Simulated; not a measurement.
Results of a calculation; reference values are marked as such.
Exchange energies: the exact (Fock) value of the Kohn-Sham orbitals and density-functional approximations, as 100 (|E| - |E exact|)/|E exact|, negative where the magnitude is too small. Species: Ca+ [Ar] 4s1; Yb2+ [Xe] 4f14; Al+ [Ne] 3s2; Li [He] 2s1. Code: a radial shooting solver on a logarithmic mesh with Libxc functionals. Model: non-relativistic Kohn-Sham, PBE, spin-polarised, spherical densities, point nucleus. Every spin shell is full or empty, so the densities are truly spherical. Functionals are evaluated on that one density, not self-consistently.

| functional | Ca+ | Yb2+ | Al+ | Li |
|---|---|---|---|---|
| exact (hartree) | -35.0803 | -275.590 | -17.8561 | -1.77080 |
| LDA | -7.39 | -3.81 | -8.42 | -13.51 |
| B88 | 0.00 | +0.33 | +0.11 | -0.11 |
| PBE | -0.52 | -0.09 | -0.42 | -1.10 |
| RPBE | -0.05 | +0.05 | +0.23 | +0.61 |
| WC | -1.44 | -0.40 | -1.61 | -3.19 |
| APBE | +0.56 | +0.54 | +0.79 | +0.50 |
| TPSS | +0.16 | -0.14 | +0.38 | +0.48 |
| revTPSS | -0.56 | -0.66 | -0.26 | +0.35 |
| Tao-Mo | -0.24 | -0.58 | +0.09 | +0.63 |
| TASK | -3.00 | -1.77 | -2.99 | -0.70 |

Run times: 4 timed runs behind this took 0.08 to 0.27 s of wall time each, on one thread (processor not recorded).
